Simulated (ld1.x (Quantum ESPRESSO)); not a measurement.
**PBE TM semilocal dataset for Pa, scalar-relativistic all-electron reference.**

```
Element                 : Pa (Z = 91)
Generator               : ld1.x (Quantum ESPRESSO) 7.5
Type                    : norm-conserving Troullier–Martins (semilocal form)
Functional              : PBE
Relativity              : scalar-relativistic
Frozen core             : [Rn]
Valence charge          : 5
Reference configuration : 5f3 6d0 7s2 7p0
Partial waves           : 7p (bound, empty): rc 4.20 bohr; 6d (bound, empty): rc 4.20 bohr; 5f (bound): rc 1.25 bohr; 7s (bound): rc 3.65 bohr
Local potential         : the s channel
Core correction         : Bessel-smoothed model core, default radius (core density twice the valence density)
```

All-electron outer shells of the reference configuration (PBE, scalar-relativistic, ld1.x):

```csv
shell,level (eV),outermost node (bohr),outermost maximum (bohr)
6s,-43.49,0.80,1.39
6p,-20.75,0.91,1.67
7s,-3.84,1.81,3.68
6d,-1.77,1.11,2.59
7p,-1.10,2.32,5.28
5f,-0.24,0.45,1.14
```

Estimate the cutoffs (Ry, on a coarse ladder) from which the occupation-weighted sum of valence levels, in a spherical-Bessel basis at the reference potential, stays within 10 and 1 mRy of its value at 400 Ry.

110 Ry and 140 Ry.

Which valence shell sets the plane-wave cutoff?

5f: its level needs 120 Ry to come within 1 mRy, against 8 Ry for 7s.

Tests: 5f2 6d1 7s2 7p0; 5f2 6d1 7s1 7p0; 5f2 6d1 7s0 7p0; 5f2 6d1.5 7s1.5 7p0; 5f2 6d0 7s2 7p1; 5f1 6d0 7s0 7p0; 5f2 6d0 7s2 7p0. Which has the largest error in its energy relative to the reference configuration, and how large is it?

5f1 6d0 7s0 7p0, with -3239 meV (all-electron minus pseudo) on +66.54 eV.

Run time: the calculation behind this took 1.9 s of wall time on one thread (processor not recorded).
